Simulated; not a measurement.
`[OH][Ge]([OH])([SH])[Cl]`. The species carries charge 0 and has multiplicity 1.

```xyz
8

O     1.4835   -0.6429    0.9590
Ge    0.0565   -0.2236    0.0397
O    -1.1151   -1.3681    0.6520
S    -0.5608    1.8805    0.3027
Cl    0.3904   -0.5349   -2.0614
H     2.2053   -0.0242    0.8199
H    -1.9966   -1.2154    0.3015
H    -0.4632    2.1286   -1.0134
```

(1) List the harmonic frequencies (cm⁻¹, unscaled) at PBE0-D4/def2-TZVP. (An estimate is asked.)

(2) Is this a minimum?

(3) Give the ideal-gas thermochemistry at 298.15 K and 1 bar (rigid rotor, harmonic oscillator; point group Cs, symmetry number 1).

(4) And at 400, 500, 600, 800 and 1000 K?

(5) Rotational constants (cm⁻¹)?

Results:

(1) The program gave: 18, 111, 142, 192, 220, 234, 236, 267, 404, 429, 745, 756, 761, 920, 962, 2721, 3892, 3893.

(2) Yes, all 18 modes are real.

(3) Zero-point energy 101.1 kJ/mol; H(298) − E = 126.3 kJ/mol; entropy 396.8 J/(mol·K), of which translation 173.3, rotation 118.5, vibration 105.0; G(298) − E = 8.0 kJ/mol. Modes under 100 cm⁻¹ are hindered rotations or soft bends, so the harmonic entropy is rough.

(4) 
```csv
T (K),H − E (kJ/mol),S (J/mol/K),G − E (kJ/mol)
400,139.2,433.9,-34.4
500,152.8,464.2,-79.3
600,167.0,490.1,-127.1
800,196.7,532.8,-229.5
1000,227.6,567.2,-339.6
```

(5) 0.08003, 0.06072, 0.04805.

Wall-clock times of runs on this molecule (8 atoms): PBE0-D4/def2-TZVP relaxation, 36 s; PBE0-D4/def2-TZVP vibrational analysis, 2.7 min. They ran on 4 threads of Arm Neoverse V1. The hosts were shared with other jobs. The program was a development build.
